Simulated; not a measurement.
Neutral lawrencium, 103 electrons, occupied as [Rn] 5f14 7s2 7p1 (the NIST ground configuration). All-electron calculation, non-relativistic Kohn-Sham, TPSS, spin-polarised, spherical densities, point nucleus; open shells are filled with parallel spins first (spin-orbit coupling, left out, can overturn this in heavy ions); meta-GGA in the generalised Kohn-Sham scheme; relativity is left out, which matters for an element this heavy. Program: a radial shooting solver on a logarithmic mesh with Libxc functionals.

Normalised radial functions P(r) = r R(r), r in bohr:

```
   r/bohr * 5f up (the largest magnitude, 1.14, reaches the edge; | marks zero)
 0.003027                             *
 0.003581                             *
 0.004202                             *
 0.004971                             *
  0.00588                             *
 0.006956                             *
 0.008162                             *
 0.009656                             *
  0.01142                             *
  0.01351                             *
  0.01586                             *
  0.01876                             *
  0.02219                             *
  0.02625                             *
   0.0308                             *
  0.03644                             |*
   0.0431                             |*
  0.05058                             |*
  0.05983                             | *
  0.07078                             |  *
  0.08372                             |    *
  0.09825                             |      *
   0.1162                             |         *
   0.1375                             |           *
   0.1626                             |             *
   0.1909                             |              *
   0.2258                             |             *
   0.2671                             |         *
   0.3134                             |   *
   0.3708                         *   |
   0.4386                 *           |
   0.5188         *                   |
   0.6088    *                        |
   0.7202  *                          |
    0.852   *                         |
    1.008      *                      |
    1.183           *                 |
    1.399               *             |
    1.655                    *        |
    1.958                       *     |
    2.297                         *   |
    2.718                           * |
    3.215                            *|
    3.773                             *
    4.463                             *
    5.279                             *
    6.245                             *
    7.329                             *
    8.669                             *
    10.26                             *
    12.13                             *
    14.24                             *
    16.84                             *
```

5f up: eigenvalue -26.224 eV, 1 radial node at r = 0.344 bohr, <r> = 0.921 bohr, 90 % of the charge inside 1.44 bohr.

Cost: the calculation behind this took 0.29 s of wall time on one thread (processor not recorded).
